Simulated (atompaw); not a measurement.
# Plane-wave convergence, PAW (atompaw) potential for Fr (Z = 87)

- Element: francium
- Generator: atompaw 4.2.0.5
- Type: PAW
- Functional: PBE
- Relativity: scalar-relativistic
- Frozen core: [Xe] 4f14 5d10
- Valence charge: 9
- Reference configuration: 6s2 6p6 7s1 7p0
- Partial waves: 6s (bound): rc 3.00 bohr; 7s (bound): rc 3.00 bohr; 6p (bound): rc 3.00 bohr; 7p (bound, empty): rc 3.00 bohr; 6d channel at 0.3 Ry: rc 3.00 bohr; 5f channel at -0.01 Ry: rc 3.00 bohr
- Local potential: bessel scheme, radius 1.95 bohr
- Core correction: smooth core density matched at 2.15 bohr
- Augmentation charge: sinc compensation charge, radius 2.80 bohr; PAW radius 3.00 bohr; waves and projectors: custom polynom vanderbiltortho

The pseudo-atom Hamiltonian at the reference potential is diagonalised in spherical Bessel functions j_l(qr) that vanish at 20 bohr, with q² up to the cutoff. All-electron valence levels (Ry): 6s -2.0915, 7s -0.1595, 6p -0.8973, 7p -0.0445.

Question: How do the lowest levels (Ry) of each channel move with the cutoff, and are there ghosts?

Answer:

```tsv
cutoff (Ry)	s #1	s #2	s #3	p #1	p #2	d #1	f #1	f #2	Σ f·Δε (mRy)
8	-2.0911	-0.1594	0.0097	-0.8969	-0.0435	-0.0153	0.0776	0.1904	3.0
10	-2.0913	-0.1594	0.0097	-0.8970	-0.0435	-0.0153	0.0776	0.1902	2.2
12	-2.0914	-0.1594	0.0097	-0.8971	-0.0435	-0.0154	0.0775	0.1902	1.1
15	-2.0914	-0.1594	0.0097	-0.8972	-0.0436	-0.0154	0.0775	0.1902	0.2
18	-2.0915	-0.1594	0.0097	-0.8972	-0.0436	-0.0154	0.0775	0.1902	0.1
21	-2.0915	-0.1594	0.0097	-0.8973	-0.0436	-0.0154	0.0775	0.1902	0.1
400	-2.0915	-0.1594	0.0097	-0.8973	-0.0436	-0.0154	0.0775	0.1902	0.0
```

Result: no extra level below or beside the all-electron valence levels (s, p, d, f tested); 10 mRy is reached at 8 Ry and 1 mRy at 15 Ry.

The atompaw run behind this took 2.3 min of wall time on one thread (processor not recorded).
